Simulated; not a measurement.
Consider the redistribution: `C[CH]([AlH2])[GeH3]` + `CCBCN` → `CC[BH][GeH3]` + `C[CH]([AlH2])CN`.

Computed with an electronic-structure code on PBE0-D4/def2-TZVP structures; ΔE is electronic, products minus reactants. CCSD(T)/CBS adds triple-zeta CCSD(T) − MP2 to the extrapolated MP2 energy (def2 sets, frozen cores). Functionals use def2-TZVPP. For Ge outer-core shells are correlated without core-valence functions, which leaves a few kJ/mol of doubt a bond. Scalar relativity is left out up to krypton. Each species was taken in one conformer, which may not be the lowest.

| species | r2SCAN energy (Eh) |
| --- | --- |
| `C[CH]([AlH2])[GeH3]` | -2400.97667 |
| `CCBCN` | -199.87133 |
| `CC[BH][GeH3]` | -2183.40551 |
| `C[CH]([AlH2])CN` | -417.42523 |

Work out ΔE.

ΔE = (-2183.40551) + (-417.42523) − (-2400.97667) − (-199.87133) = 0.01726 Eh = +10.8 kcal/mol. CCSD(T)/CBS gives +10.6 kcal/mol.

Largest T1 diagnostic among the species: 0.011.

Wall-clock times of runs on species here (13 to 15 atoms): PBE0-D4/def2-TZVPP single point (4 runs), 3.5 to 3.9 s each; CCSD(T)/def2-TZVPP single point (4 runs), 3.9 to 16 min each. They ran on 4 threads of Arm Neoverse V1 or Arm Neoverse V2. The hosts were shared, and the program was a development build.
